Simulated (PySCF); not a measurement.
Input for PySCF:
```python
from pyscf import gto, scf, solvent

mol = gto.Mole()
mol.atom = '''
    Si    1.21557182    0.33433332    0.49230152
    F     1.82604117    0.54327991   -0.98575016
    O    -0.37180005    0.12329087    0.40320912
    C    -1.17288102   -0.81800746   -0.26419916
    C    -2.63766283   -0.44979831   -0.08887988
    H     1.95623877   -0.81809151    0.98189974
    H     1.29875996    1.58847725    1.20247403
    H    -0.97895232   -1.81456770    0.15046848
    H    -0.90836394   -0.83225365   -1.32776476
    H    -2.82295905    0.53892074   -0.50010015
    H    -3.26533966   -1.17313419   -0.60191192
    H    -2.89409637   -0.43902881    0.96726610
'''
mol.basis = '6-31g'
mol.verbose = 3
mol.build()

mf = scf.RHF(mol)
mf = mf.PCM()
mf.with_solvent.method = 'IEF-PCM'
mf.with_solvent.eps = 19.264
mf.with_solvent.vdw_scale = 1.0
mf.kernel()
```

Question: Give the nuclear repulsion energy at the level HF/6-31G, IEF-PCM(2-propanol) in PySCF.

Answer: 246.4783 Eh

Question: Give the Mulliken (on the basis functions themselves) charges in atom order at the level HF/6-31G, IEF-PCM(2-propanol).

Answer: Si1 1.61, F2 -0.64, O3 -1.02, C4 0.08, C5 -0.47, H6 -0.21, H7 -0.20, H8 0.17, H9 0.18, H10 0.17, H11 0.17, H12 0.17

Question: What is the computed HOMO energy (HF/6-31G, IEF-PCM(2-propanol))?

Answer: -11.93 eV

Question: Roughly what does it cost on one core?

Answer: around 29 core-seconds (rough).
